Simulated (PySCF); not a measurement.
**Spinor energies of Ds⁷⁴⁺ (darmstadtium, charge +74)**

Start: [Kr]. Calculated with PySCF 2.14 in an uncontracted even-tempered set (17 s from 6.9 bohr⁻², ratio 2.6; 16 p from 9 bohr⁻², ratio 2.6; 11 d from 9 bohr⁻², ratio 2.6; 5 f from 9.2 bohr⁻², ratio 2.8): generalised Hartree-Fock with the X2C-1e Hamiltonian and a Gaussian nucleus; spin-orbit coupling (SO) screened by Boettger's factors.

| spinor shell | electrons | ε, screened SO (eV) | weight of nominal j (screened SO) | rms radius, screened SO (bohr) |
| --- | --- | --- | --- | --- |
| 1s1/2 | 2 | -187878.4 | 1.000 | 0.0112 |
| 2s1/2 | 2 | -42058.0 | 1.000 | 0.0459 |
| 2p1/2 | 2 | -41001.6 | 1.000 | 0.0375 |
| 2p3/2 | 4 | -31233.8 | 1.000 | 0.0497 |
| 3s1/2 | 2 | -14777.6 | 1.000 | 0.117 |
| 3p1/2 | 2 | -14299.5 | 1.000 | 0.110 |
| 3p3/2 | 4 | -11844.7 | 1.000 | 0.132 |
| 3d3/2 | 4 | -11150.7 | 1.000 | 0.113 |
| 4s1/2 | 2 | -7063.4 | 1.000 | 0.237 |
| 4p1/2 | 2 | -6835.7 | 1.000 | 0.231 |
| 4p3/2 | 4 | -5993.3 | 1.000 | 0.262 |

(1) Where does 3d5/2 lie, and what is the 3d spin-orbit splitting (screened SO)?

```tsv
quantity	screened SO
E (hartree)	-39853.08031
M_J	0
⟨J²⟩	0.000
⟨L²⟩	0.530
⟨S²⟩	0.530
```

Breit and QED terms are absent; they matter most for the inner s and p1/2 levels.

Densities and radii are taken from the X2C orbitals without a picture-change correction, which distorts them close to the nucleus.

Answers

(1) At -10712.3 eV, 438.42 eV above 3d3/2.

The PySCF run behind this needed 22 s of wall time on one thread of Intel Xeon Platinum 8259CL. The host was shared, so the time is rough. Work shared with other runs, such as the integrals, isn't counted.
